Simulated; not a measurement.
Species: Cf3+. Configuration: [Rn] 5f8 7p1 (not the ground configuration). All-electron calculation, Dirac Kohn-Sham, PBE, spin-unpolarised, spherical densities, finite nucleus; open shells are shared between the two j in proportion to 2j + 1; Fermi nuclear charge, rms radius 5.84 fm (estimated from 0.836 A^(1/3) + 0.57 fm). Program: a radial shooting solver on a logarithmic mesh with Libxc functionals.

X-ray form factor f0, the Fourier transform of the density (f0(0) = 95):

sin(theta)/lambda (1/angstrom),f0 (electrons)
0.05,93.932
0.1,91.113
0.15,87.279
0.2,82.955
0.25,78.440
0.3,73.965
0.4,65.800
0.5,59.061
0.6,53.541
0.8,44.905
1,38.370
1.25,32.091
1.5,27.073
2,19.682

Run time: the calculation behind this took 0.2 s (wall time) on one thread (processor not recorded).
